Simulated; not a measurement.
Dy+, 65 electrons, occupied as [Xe] 4f10 6s1.

Method: scalar-relativistic Kohn-Sham, LDA (Slater exchange, Perdew-Wang correlation), spin-polarised, spherical densities, point nucleus; open shells are filled with parallel spins first (spin-orbit coupling, left out, can overturn this in heavy ions); computed with a radial shooting solver on a logarithmic mesh with Libxc functionals.

Energy parts (eV):
total: -330597.42
kinetic: 356617.88
electron-nucleus: -808878.16
Hartree: 128603.56
exchange-correlation: -6940.69

Orbitals (lengths in bohr, moments of r in powers of bohr; <r^-3> diverges for s and p1/2):
orbital,occ.,eigenvalue (eV),<r>,<r^-3>
1s up,1,-53619.60,0.02113,-
1s down,1,-53619.59,0.02113,-
2s up,1,-8935.166,0.08983,-
2s down,1,-8935.092,0.08982,-
2p up,3,-7931.920,0.07948,12800
2p down,3,-7931.865,0.07948,12800
3s up,1,-1993.834,0.2348,-
3s down,1,-1992.226,0.2347,-
3p up,3,-1685.878,0.2336,2719
3p down,3,-1684.281,0.2335,2723
3d up,5,-1288.959,0.2123,364.3
3d down,5,-1287.711,0.2121,364.8
4s up,1,-400.2384,0.5302,-
4s down,1,-396.8454,0.5303,-
4p up,3,-298.7981,0.5619,612.6
4p down,3,-295.4498,0.5621,611.8
4d up,5,-160.6600,0.6099,68.60
4d down,5,-157.3839,0.6106,68.43
5s up,1,-56.3333,1.296,-
5s down,1,-54.6324,1.306,-
5p up,3,-32.5606,1.538,78.45
5p down,3,-31.2406,1.552,76.00
4f up,7,-10.9708,0.8611,9.119
6s up,1,-9.4546,3.635,-
6s down,0,-8.5394,3.714,-
4f down,3,-8.1336,0.8978,8.808
5d up,0,-7.4648,2.752,2.813
5d down,0,-6.5813,2.803,2.700
6p up,0,-5.8222,4.631,7.273
6p down,0,-5.1051,4.884,6.322

The highest occupied level is 4f down at -8.134 eV. The configuration is held as typed, so some empty levels lie below it. The density falls to 0.001 e/bohr^3 at r = 4.41 bohr.

Cost: the run behind this needed 0.3 s of wall time on one thread (processor not recorded).
